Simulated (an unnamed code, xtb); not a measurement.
**Isomers of C2H8InN in order of energy**

7 gas-phase structures of C2H8InN, from a drawn sample of its isomers (lower ones may exist). Each was relaxed with GFN2-xTB; where two conformers were screened, the lower at r2SCAN-D4/def2-SVP is listed:

A. a singlet given by its coordinates
B. `C[NH][InH][CH3]`, a singlet
C. `[CH3][In]([CH3])[NH2]`, a singlet
D. `CC[NH][InH2]`, a singlet
E. `C[CH2][InH][NH2]`, a singlet
F. `CN[CH2][InH2]`, a singlet
G. `C[N](C)[InH2]`, a singlet

A (Å):

```xyz
12

C     1.3254    1.1679   -0.5799
C     0.2904    0.1301   -0.9909
In    1.1203   -1.4285    0.3806
N     1.6096    0.9440    0.8465
H     2.3848    1.5228    1.1654
H     0.7879    1.2193    1.3836
H     2.2560    0.9886   -1.1263
H     1.0027    2.2020   -0.7748
H     0.2826   -0.0154   -2.0712
H    -0.7108    0.4413   -0.6756
H     2.6297   -2.1966    0.0675
H     0.3034   -1.9747    1.8005
```

Close contacts (Å): C1–C2 1.52, C1–In3 2.78, C1–N4 1.47, C2–In3 2.24, In3–N4 2.47, C1–H7 1.09, C1–H8 1.10, C2–H9 1.09, C2–H10 1.09, In3–H11 1.72, In3–H12 1.73, N4–H5 1.02, N4–H6 1.02.

Make a reasoned guess at their ranking by r2SCAN-D4/def2-SVP single-point energy.

Calculated order at r2SCAN-D4/def2-SVP: C (0.000), E (0.283), B (0.482), A (0.496), D (0.522), G (0.805), F (1.426) eV. Less than 1 kcal/mol parts B and A; A and D, so the order within those pairs means little.

Energies above the lowest of each column, in eV; the last columns are at PBE0-D4/def2-SVP geometries and were run for some of them only (a dash: not run or not comparable):

```tsv
structure	GFN2-xTB	HF/STO-3G	r2SCAN-D4/def2-SVP	PBE0-D4/def2-SVP	CCSD(T)/def2-SVP + ΔMP2/def2-TZVPP
C	0.434	0.000	0.000	0.000	0.000
E	0.255	0.468	0.283	0.250	0.413
B	0.385	0.380	0.482	0.439	0.690
A	0.214	0.439	0.496	–	–
D	0.000	0.512	0.522	–	–
G	0.114	0.688	0.805	–	–
F	0.518	1.914	1.426	–	–
```

CCSD(T)/def2-SVP + ΔMP2/def2-TZVPP puts C lowest of those it was run on; GFN2-xTB picks D. Flexible structures stand in one conformer each, not always the lowest. Frequencies (PBE0-D4/def2-SVP) were run for B, C, E alone. The ΔMP2 step shifts differences by up to 0.234 eV, which makes them less sure. Atoms past krypton carry core potentials in the def2 sets, without spin–orbit terms. ΔMP2 is the change of the MP2 energy from the smaller to the larger basis.

Over these structures GFN2-xTB departs from r2SCAN-D4/def2-SVP by 0.350 eV on average once a common shift is removed. The r2SCAN-D4/def2-SVP energy: about 1.1 s on a shared host (unnamed code).

Hardware for the timed runs behind this: 2 threads of Intel Xeon 6975P-C (Granite Rapids). The machines were shared, and the unnamed code was a development build.
